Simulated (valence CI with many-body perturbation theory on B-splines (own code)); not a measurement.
The numbers below are computed, except where a source is named.
# Run record, Lv²⁺

Method: valence CI with perturbative core correlation (CI+MBPT): four valence electrons over a frozen Dirac-Fock core [Rn] 5f14 6d10, a basis of 11 s, 11 p, 9 d, 7 f, 5 g, 2 h, 1 i functions for each j, with the one-electron correlation potential Σ1 (screened to all orders), the two-electron term Σ2, the three-electron term Σ3, Breit, model QED; selected single and double excitations, second order for the rest, scaled by the run's own slope (own B-spline code, finite nucleus).

Command, and the settings that its task file holds:

```sh
python run_cv.py task.json out
```

```
atom Lv  Z=116  mass_number=293  rms_radius_fm=6.1226
core [Rn] 5f14 6d10
valence 7s2 7p2
avg = 1
basis = L
breit = 1
cap = 40000
capref = 1200
cscale = 1
de = 0.0
dress = 0
eps = 2e-08
extrap = 1
h = 0.27
hh = 1
l2 = 3
lcore = 6
maxit = 60
n2 = 5
natural = 1
nlev = 60
nno = [7, 7, 6, 5, 4, 2, 1]
nroot = 26
nsp = [4, 4, 3, 2, 1, 0, 0]
pt2 = 1
qed = 1
rpa = 1
s1 = 1
s2 = 1
s3 = 1
screen = 1
tol = 2e-05
whole = 1
```

It took 2.1 min on 1 thread of Intel(R) Xeon(R) Processor @ 2.30GHz (shared host).

Log. The first blocks belong to the next ion, which gives the ionisation energy. Fields: 2J, parity (1 odd), roots, reference size, generating configurations, candidates as configurations/state functions, variational space P, stored matrix elements, Davidson steps; e2 is the range of second-order energies in hartree. The first line gives the box (bohr), its intervals, the orbitals and the steps of their self-consistent field. Window is the range of levels sought, series limit the energy at which the first omitted orbital would enter, core excitation an estimate of the first excitation out of the core, left out the lowest levels not solved, and shifts from estimates the range by which levels moved from their first estimate, all in cm⁻¹.

```
rmax 30.0 intervals 65 orbitals 81 references ['7s2 7p2'] scf 8 t 1.4
2J=1 par=1 roots 2 ref 34 generators 9 cand 7070/9993 P 1536/2327 nnz 0 it 5
2J=1 par=1 roots 2 ref 34 generators 28 cand 12371/17272 P 2817/4279 nnz 1.9e+06 it 6
   second order: generators 56 cand 18003/26630 e2 -0.00003 -0.00003
reference levels 201, estimated 12, window 97956 1/cm; series limit 198799, core excitation 122445
2J=0 par=0 roots 2 ref 16 generators 8 cand 13532/20932 P 3120/4428 nnz 2e+06 it 4
2J=0 par=0 roots 2 ref 16 generators 28 cand 48687/98400 P 5737/8728 nnz 4.5e+06 it 5
   second order: generators 111 cand 148813/320178 e2 -0.00023 -0.00011
2J=2 par=0 roots 2 ref 34 generators 5 cand 13291/36597 P 2690/7998 nnz 8e+06 it 5
2J=2 par=0 roots 2 ref 34 generators 29 cand 55389/188575 P 4607/13789 nnz 1.8e+07 it 6
   second order: generators 82 cand 123855/519360 e2 -0.00019 -0.00016
2J=4 par=0 roots 2 ref 38 generators 9 cand 21783/104905 P 2422/7999 nnz 1e+07 it 5
2J=4 par=0 roots 2 ref 38 generators 40 cand 78667/436586 P 4796/16818 nnz 2.9e+07 it 6
   second order: generators 93 cand 122655/787562 e2 -0.00033 -0.00025
left out: unestimated 145556, estimated 121196, shifts from estimates 0 to 47
operators 15.9
```

The Davidson iterations converged.

No measured levels were compared; by estimate levels hold to about 250 cm⁻¹ or 0.2 % of their energy and the worst to 1 %, as in measured heavy ions of charge 2 to 7. Core correlation moves these levels by up to 7300 cm⁻¹, and in measured spectra 5 to 20 % of such shifts remained as error; rates that hang on mixing are uncertain with them. The list stops below the first excitations out of the core. Only levels of the ground parity were solved; by the run's estimate the other parity begins above the list, which can be wrong where configurations are misplaced. The start configuration was taken from a lighter ion of the sequence.

* Valence energy: -7.607429 hartree
* Ionisation energy: 29.556 eV
* Reference configurations for the orbitals: 7s2 7p2
* Radial orbitals: 81
* Box radius: 30 bohr
* Largest variational space: 16818
* Lowest levels: (7s^2 7p1/2^2) J=0 0.0, (7s^2 7p1/2 7p3/2) J=1 62069, (7s^2 7p1/2 7p3/2) J=2 65686 cm⁻¹

Levels are named by their leading jj configuration (3d3/2^4 stands for four electrons in 3d with j = 3/2), which in mixed levels can hold well under half, so a name can repeat and another be missing.
